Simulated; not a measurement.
Am I, 95 electrons, occupied as [Rn] 5f6.5 7s2 7p0.5 (fractional occupations, a model configuration). Calculated with a radial shooting solver on a logarithmic mesh with Libxc functionals: scalar-relativistic Kohn-Sham, BLYP, spin-polarised, spherical densities, finite nucleus; open shells are filled with parallel spins first (spin-orbit coupling, left out, can overturn this in heavy ions); Fermi nuclear charge, rms radius 5.9048 fm.

X-ray form factor f0, the Fourier transform of the density (f0(0) = 95):

| sin(theta)/lambda (1/angstrom) | f0 (electrons) |
|---|---|
| 0.05 | 93.206 |
| 0.1 | 89.290 |
| 0.15 | 84.792 |
| 0.2 | 80.167 |
| 0.25 | 75.590 |
| 0.3 | 71.222 |
| 0.4 | 63.497 |
| 0.5 | 57.144 |
| 0.6 | 51.836 |
| 0.8 | 43.337 |
| 1 | 36.869 |
| 1.25 | 30.633 |
| 1.5 | 25.639 |
| 2 | 18.526 |

The calculation behind this took 0.39 s of wall time on one thread (processor not recorded).
